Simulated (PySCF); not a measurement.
**Correlation energy of Po⁷⁸⁺ (polonium, charge +78)**

Starting occupation: [He] 2s2 2p2, 2p1/2 with m_j = -1/2, +1/2. Computed with PySCF 2.14 in an even-tempered Gaussian basis (16 s from 71 bohr⁻², ratio 2.4; 13 p from 92 bohr⁻², ratio 2.4; 5 d from 300 bohr⁻², ratio 2.6; 4 f from 450 bohr⁻², ratio 2.6), with X2C-1e with screened-nucleus spin-orbit coupling, Gaussian nucleus. Frozen: nothing; 6 electrons correlated; the 22 highest virtual spinors left out.

MP2 pair energies summed by pair of shells (mhartree):

```tsv
pair	energy	share (%)
2s1/2-2s1/2	-81.45	25.9
1s1/2-1s1/2	-68.90	21.9
2p1/2-2s1/2	-62.53	19.9
2p1/2-2p1/2	-48.44	15.4
1s1/2-2p1/2	-26.80	8.5
1s1/2-2s1/2	-26.39	8.4
```

Total MP2 correlation energy: -314.51 mhartree.

At this charge the one-electron X2C treatment keeps the bare 1/r₁₂, with no two-electron picture change or Breit term. That inflates the 1s pair energies well beyond their four-component values.

Time and hardware: the PySCF run behind this took 0.52 s on one thread of Arm Neoverse V1. The host was shared with other jobs. Work shared with other runs, such as the integrals, isn't counted.
